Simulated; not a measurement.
Which isomer of C3H6Mg gives these data?

These gas-phase data were calculated for one isomer of C3H6Mg at PBE0-D3(BJ)/def2-SVP (harmonic, unscaled wavenumbers; equilibrium rotational constants with average atomic masses):

* rotational constants: 38.8, 2.262, 2.166 GHz
* all wavenumbers above 1500 cm⁻¹: 3153, 3112, 3085, 3080, 3036, 1671, 1608

Candidates:

(1) `C/C=[CH]/[MgH]`, a singlet
(2) `C/C=[CH]\[MgH]`, a singlet

Question: Which structure fits? Where the bands don't settle it, estimate the moments of inertia from typical bond lengths.

Answer: Candidate (1). The rotational constants decide: (2) would give 12.25, 3.442, 2.733 GHz.

The same quantities for all candidates:

```tsv
	rotational constants (GHz)	wavenumbers above 1500 cm⁻¹	E above the lowest, PBE0-D3(BJ)/def2-SVP (kcal/mol)
(1)	38.8, 2.262, 2.166	3153, 3112, 3085, 3080, 3036, 1671, 1608	0.3
(2)	12.25, 3.442, 2.733	3123, 3116, 3107, 3082, 3018, 1672, 1606	0.0
```

Harmonic stretches to hydrogen usually lie a few per cent above observed fundamentals. Programs: an electronic-structure code.

Run times: 4 timed runs behind this (inputs of 10 atoms) needed 24 s to 2.1 min of wall time each, on 2 threads of Intel Xeon Platinum 8259CL (Skylake/Cascade Lake). The hosts were shared, and the program was a development build.
